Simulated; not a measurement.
CH5AlSSi at its PBE0-D4/def2-TZVP geometry, where that method's forces vanish. The species carries charge 0 and has multiplicity 1.

```xyz
9

C     0.7952    0.7357    0.9455
Al   -0.3273   -0.8694    0.9417
Si   -0.3907   -0.6088   -1.4151
S    -0.4919    1.2791   -0.2693
H     1.7856    0.7702    0.4984
H     0.7409    1.4020    1.8067
H    -1.2801   -1.4444    2.0646
H    -1.6215   -0.6682   -2.2478
H     0.7899   -0.5961   -2.3245
```

Question: What forces (eV/Å) does PBE-D4/def2-TZVPP give on these atoms? (Estimate.)

Answer: The calculation gave: 
```
C1   0.078 -0.011  0.054
Al2  0.000 -0.192  0.046
Si3  0.005 -0.177 -0.010
S4  -0.193  0.268 -0.060
H5   0.210 -0.005 -0.078
H6  -0.005  0.129  0.179
H7  -0.091 -0.026  0.084
H8  -0.136  0.007 -0.102
H9   0.133  0.006 -0.113
```

Wall-clock times of runs on this molecule (9 atoms): PBE0-D4/def2-TZVPP single point, 8 s; PBE0-D4/def2-TZVP relaxation, 4 min. They ran on 2 threads of Intel Xeon Platinum 8259CL. The hosts were shared, and the program was a development build.
